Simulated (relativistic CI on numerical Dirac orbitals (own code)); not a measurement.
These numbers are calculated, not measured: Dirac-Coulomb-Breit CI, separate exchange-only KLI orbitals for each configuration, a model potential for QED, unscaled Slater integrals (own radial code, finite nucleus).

Configuration list (outside the closed core [Ar] 3d10 4s2): 4p6 4d10 4f14, 4p6 4d10 4f13 5s, 4p6 4d10 4f12 5s2, 4p6 4d10 4f13 5p, 4p6 4d10 4f12 5s 5p, 4p6 4d10 4f13 5d, 4p6 4d10 4f12 5p2, 4p6 4d10 4f12 5s 5d, 4p6 4d9 4f14 5s, 4p6 4d9 4f13 5s2, 4p6 4d10 4f12 5p 5d, 4p6 4d10 4f13 5f, 4p6 4d9 4f13 5s 5p, 4p6 4d9 4f14 5p, 4p6 4d10 4f13 6s, 4p6 4d10 4f12 5d2, 4p6 4d10 4f13 5g, 4p6 4d9 4f13 5p2, 4p6 4d10 4f13 6p, 4p6 4d9 4f13 5s 5d, 4p6 4d8 4f14 5s2, 4p6 4d10 4f13 6d, 4p5 4d10 4f13 5s2, 4p6 4d9 4f14 5d, 4p6 4d9 4f13 5p 5d, 4p6 4d10 4f13 6f, 4p6 4d8 4f14 5s 5p, 4p5 4d10 4f14 5s, 4p5 4d10 4f13 5s 5p, 4p6 4d10 4f13 7s, 4p6 4d10 4f13 7p, 4p6 4d9 4f14 5f, 4p6 4d9 4f13 5d2, 4p6 4d8 4f14 5p2, 4p5 4d10 4f13 5p2, 4p6 4d8 4f14 5s 5d. Levels of other configurations are missing.

At this charge energies of transitions that change n are usually good to better than 1 %, and those within a shell (Δn = 0) to a few per cent.

Outline of the computed level scheme of Cm XXXVII. Lowest level of each configuration: 4p6 4d10 4f14 1S_0 at 0.000 eV; 4p6 4d10 4f13 5s 3F°_4 at 207.468 eV; 4p6 4d10 4f13 5p 3D_3 at 284.886 eV; 4p6 4d10 4f12 5s2 3H_6 at 424.317 eV; 4p6 4d10 4f12 5s 5p 5G°_6 at 492.693 eV; 4p6 4d10 4f13 5d 3P°_2 at 503.110 eV.

Some strong electric-dipole decays among the lowest 45 levels: 4p6 4d10 4f13 5d 3H°_5 → 4p6 4d10 4f13 5p 3G_4 (1.2e+12 s⁻¹); 4p6 4d10 4f13 5d 3P°_2 → 4p6 4d10 4f13 5p 3D_3 (1.1e+12 s⁻¹); 4p6 4d10 4f13 5d 3F°_3 → 4p6 4d10 4f13 5p 3D_3 (9.3e+11 s⁻¹); 4p6 4d10 4f13 5p 3G_5 → 4p6 4d10 4f13 5s 3F°_4 (6.2e+11 s⁻¹); 4p6 4d10 4f13 5p 3G_4 → 4p6 4d10 4f13 5s 3F°_3 (6.2e+11 s⁻¹); 4p6 4d10 4f13 5p 1D_2 → 4p6 4d10 4f13 5s 1F°_3 (5.9e+11 s⁻¹); 4p6 4d10 4f13 5p 3D_1 → 4p6 4d10 4f13 5s 3F°_2 (5.9e+11 s⁻¹); 4p6 4d10 4f13 5p 3F_2 → 4p6 4d10 4f13 5s 3F°_2 (5.0e+11 s⁻¹).

LS names give the leading component of a level, which can be under half, so a name can repeat, a term be missing and a line seem to break the LS rules.

The calculation behind this took 12 s (wall time) on one thread (processor not recorded).
